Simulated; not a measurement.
One start relaxed at several levels (unnamed code in def2-TZVP with def2 ECPs; no orbitals frozen; the program runs unrestricted): IrH, multiplicity 5.

```xyz
2

Ir    -0.0229     0.0585    -0.8308
H      0.0229    -0.0585     0.8308
```
Charge 0, spin multiplicity 5.

CCSD(T) started from a stationary point reached with PBE0/def2-TZVP with def2 ECPs. Bonds are judged by distance (1.2 times the sum of covalent radii, 1.32 for bridging hydrogen, 1.5 where pieces are held stiffly; atoms across a flat four-ring of two O, N, S or halogen bridges, and doubly bridged s-block atoms, are not joined).

The multiplicity alone is fixed; the levels may sit in different spatial states.

| level | first stationary point | lowering from it (kcal/mol) | final structure | point group | Ir–H bonds (Å) | lowest mode (cm⁻¹) | rough cost (core-s, shared machine) |
|---|---|---|---|---|---|---|---|
| PBE | minimum | 0.0 | same bonds | C∞v | 1.735 | 1598 | 30 |
| r2SCAN | minimum | 0.0 | same bonds | C∞v | 1.718 | 1665 | 70 |
| B3LYP (VWN5) | minimum | 0.0 | same bonds | C∞v | 1.741 | 1591 | 20 |
| PBE0 | minimum | 0.0 | same bonds | C∞v | 1.716 | 1689 | 20 |
| CCSD(T) | minimum | 0.0 | same bonds | C∞v | 1.704 | 1743 | 200 (from a pre-relaxed start) |

Spin–orbit coupling is left out, which matters for heavy atoms.
PBE: At this level the state lies 50.7 kcal/mol above the end found at multiplicity 3.
PBE, r2SCAN, B3LYP (VWN5), PBE0: At the end point <S²> = 6.00.
r2SCAN: At this level the state lies 43.8 kcal/mol above the end found at multiplicity 3.
B3LYP (VWN5): At this level the state lies 48.0 kcal/mol above the end found at multiplicity 3.
PBE0: At this level the state lies 45.7 kcal/mol above the end found at multiplicity 3.
CCSD(T): At this level the state lies 39.8 kcal/mol above the end found at multiplicity 3.
CCSD(T): At the end point <S²> of the reference = 6.01.
CCSD(T): Frozen orbitals beyond the core potentials: 0.
